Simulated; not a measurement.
Results of a calculation; reference values are marked as such.
Isoelectronic series with 15 electrons, all held in the configuration [Ne] 3s2 3p3, which need not be the ground one along the series. Code: a radial shooting solver on a logarithmic mesh with Libxc functionals. Model: Dirac Kohn-Sham, PBE, spin-unpolarised, spherical densities, finite nucleus; open shells fill j = l - 1/2 first; Fermi nuclear charge, rms radius of each element as measured or else 0.836 A^(1/3) + 0.57 fm. Total energies (hartree) and orbital eigenvalues (hartree):

ion    E (hartree)      3p3/2      3p1/2      3s1/2
Mn10+  -1119.26351   -9.77117   -9.83937  -11.01737
As18+  -2081.99525  -25.63915  -25.92777  -27.81807
Nb26+  -3357.73126  -48.73075  -49.56127  -52.19377
In34+  -4960.02436  -79.10529  -81.03637  -84.45365
La42+   -6907.1488  -116.8588  -120.7800  -125.0387
Tb50+   -9223.3583  -162.1167  -169.3722  -174.5454
Ta58+  -11940.7483  -215.0325  -227.5924  -233.7698
Tl66+  -15102.5326  -275.7879  -296.4927  -303.7839
Ac74+  -18767.1714  -344.5937  -377.5206  -386.0390
Bk82+  -23016.8679  -421.6889  -472.7271  -482.5585
Db90+  -27969.8936  -507.3400  -585.1437  -596.2184

Time and hardware: 11 timed runs behind this took 0.05 to 0.06 s of wall time each (median 0.06 s), on one thread (processor not recorded).
